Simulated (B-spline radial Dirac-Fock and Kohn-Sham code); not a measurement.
## Core and valence levels of Sg¹⁰⁰⁺

System: seaborgium as Sg¹⁰⁰⁺ in the configuration [He] 2s2 2p2 (predicted ground configuration); nuclear rms radius 5.9666 fm (A = 269).

Method: Dirac-Fock (average of configuration) total-energy differences with a finite nucleus, the Breit interaction including its frequency dependence, and self-energy and vacuum-polarisation corrections. Computed with a B-spline atomic structure program. Correlation energy is missing from these numbers. Energies are counted from the vacuum level.

All terms are in eV, carry their sign (relaxation lowers the binding energy) and add up to the binding energy; ⟨r⟩ is the mean radius of the orbital in the initial state.

```csv
subshell,−ε (Koopmans),relaxation,Breit,self-energy,vacuum polarisation,binding energy,⟨r⟩ (bohr)
1s,180583.3,-17.36,-654.83,-635.02,200.07,179476.2,0.011
2s,45708.4,-1.67,-82.99,-123.01,38.35,45539.1,0.044
2p,39564.2,-1.64,-74.70,-17.77,2.55,39472.6,0.046
```

For the deepest level, K (1s), the Breit terms make up -0.365 % of the binding energy, QED -0.242 % and orbital relaxation -0.010 %.

Going to the tabulated ground configuration of the next ion removes an electron from L2,3 (2p), computed at 39472.6 eV. NIST lists 44900 ± 500 eV as the ionisation energy of this species (theoretical), +5427.39 eV from the computed value. Where a p, d or f shell is open in either ion the computed value averages over both j values and all terms, while the table refers to the lowest levels; that difference holds spin-orbit splitting (largest in heavy or highly charged ions), term energies where several electrons share open shells, and correlation, and it can reach 10 % or more.
